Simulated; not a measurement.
Geometry optimisation, DFT PBE, scalar-relativistic, plane waves, PAW.

input.yaml

```yaml
accuracy: low
crystal:
  lattice:
    - [8.591347, 0.0, 0.0]
    - [0.0, 8.591347, 0.0]
    - [0.0, 0.0, 15.05]
  atoms:
    - { symbol: Al, position: [0.0, 0.0, 0.0664452] }
    - { symbol: Al, position: [0.3333333, 0.0, 0.0664452] }
    - { symbol: Al, position: [0.6666667, 0.0, 0.0664452] }
    - { symbol: Al, position: [0.0, 0.3333333, 0.0664452] }
    - { symbol: Al, position: [0.3333333, 0.3333333, 0.0664452] }
    - { symbol: Al, position: [0.6666667, 0.3333333, 0.0664452] }
    - { symbol: Al, position: [0.0, 0.6666667, 0.0664452] }
    - { symbol: Al, position: [0.3333333, 0.6666667, 0.0664452] }
    - { symbol: Al, position: [0.6666667, 0.6666667, 0.0664452] }
    - { symbol: Al, position: [0.1666667, 0.1666667, 0.2009967] }
    - { symbol: Al, position: [0.5, 0.1666667, 0.2009967] }
    - { symbol: Al, position: [0.8333333, 0.1666667, 0.2009967] }
    - { symbol: Al, position: [0.1666667, 0.5, 0.2009967] }
    - { symbol: Al, position: [0.5, 0.5, 0.2009967] }
    - { symbol: Al, position: [0.8333333, 0.5, 0.2009967] }
    - { symbol: Al, position: [0.1666667, 0.8333333, 0.2009967] }
    - { symbol: Al, position: [0.5, 0.8333333, 0.2009967] }
    - { symbol: Al, position: [0.8333333, 0.8333333, 0.2009967] }
    - { symbol: Al, position: [0.0, 0.0, 0.3355482] }
    - { symbol: Al, position: [0.3333333, 0.0, 0.3355482] }
    - { symbol: Al, position: [0.6666667, 0.0, 0.3355482] }
    - { symbol: Al, position: [0.0, 0.3333333, 0.3355482] }
    - { symbol: Al, position: [0.3333333, 0.3333333, 0.3355482] }
    - { symbol: Al, position: [0.6666667, 0.3333333, 0.3355482] }
    - { symbol: Al, position: [0.0, 0.6666667, 0.3355482] }
    - { symbol: Al, position: [0.3333333, 0.6666667, 0.3355482] }
    - { symbol: Al, position: [0.6666667, 0.6666667, 0.3355482] }
    - { symbol: Cl, position: [0.3179187, 0.8425502, 0.4584718] }
basis:
  ecutwfc: 420.0
kpoints:
  mp_grid: { grid: [1, 1, 1] }
hamiltonian:
  xc: pbe
  pseudopotentials: { kind: paw, paw: { folder: soft_1 } }
scf:
  occupations: { method: fermi_dirac, width: 0.1 }
  lower_state_search: "off"
relax:
  f_tol: 0.08
  max_steps: 25
  adjacent_minimum: "off"
  constraints: [{ sites: [0, 1, 2, 3, 4, 5, 6, 7, 8] }]
```

Launched with:

```bash
$ dft run input.yaml --threads 1 --pin off --max-ram 3072MiB --backend cpu --events-out ev --progress --plain --runs-dir out
```

Problem. Where does it end, and by what steps?

Solution. It converged. Limits of this set-up: coarse k mesh, thin slab, slab without dipole correction, low accuracy level. After 3 steps the energy has fallen by 0.148 eV; Al19 moved furthest, 0.16 Å.

```csv
step,energy less start (eV),largest force component (eV/Å),accepted
0,0.0000,0.862,yes
1,-0.1285,0.349,yes
2,-0.1458,0.092,yes
3,-0.1479,0.012,yes
```

```xyz
28
Lattice="8.5913 0.0000 0.0000 0.0000 8.5913 0.0000 0.0000 0.0000 15.0500" Properties=species:S:1:pos:R:3
Al 0.000 0.000 1.000
Al 2.864 0.000 1.000
Al 5.728 0.000 1.000
Al 0.000 2.864 1.000
Al 2.864 2.864 1.000
Al 5.728 2.864 1.000
Al 0.000 5.728 1.000
Al 2.864 5.728 1.000
Al 5.728 5.728 1.000
Al 1.442 1.441 2.968
Al 4.289 1.443 2.966
Al 7.158 1.440 2.985
Al 1.441 4.283 2.972
Al 4.290 4.282 2.971
Al 7.158 4.295 2.989
Al 1.475 7.163 3.030
Al 4.254 7.162 3.033
Al 7.156 7.157 2.978
Al -0.022 0.016 4.893
Al 2.871 0.064 5.004
Al 5.747 0.019 4.904
Al -0.025 2.868 4.977
Al 2.867 2.875 5.000
Al 5.753 2.869 4.992
Al -0.014 5.711 4.903
Al 2.867 5.695 5.020
Al 5.739 5.708 4.913
Cl 2.848 7.265 6.953
```

Whether the end is a true minimum wasn't checked by a vibrational analysis.

Run time: 18 s on 1 thread of Arm Neoverse V2 (shared host), peak memory 0.7 GiB.
